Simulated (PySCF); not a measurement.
Isomers of C3H4Cl2. Isolated molecules, 0 K electronic values unless said otherwise. Strings in code marks are SMILES.

Computed with B3LYP-D3(BJ)/def2-TZVP (PySCF). B3LYP has the VWN-RPA correlation part, as in Gaussian. Excitations are Tamm–Dancoff values on a coarser integration grid. The basis has no diffuse functions, so Rydberg states are missing or too high.

```
species         HOMO–LUMO gap (eV)  T1 excitation (TDA) (eV)
--------------  ------------------  ------------------------
`C/C(Cl)=C\Cl`                6.37                      3.98
`ClC1(Cl)CC1`                 7.50                (withheld)
`CC=C(Cl)Cl`                  6.52                      4.05
```

**Question.** Complete the blanks.

**Answer.** 
- `ClC1(Cl)CC1`, T1 excitation (TDA) (eV): 5.62
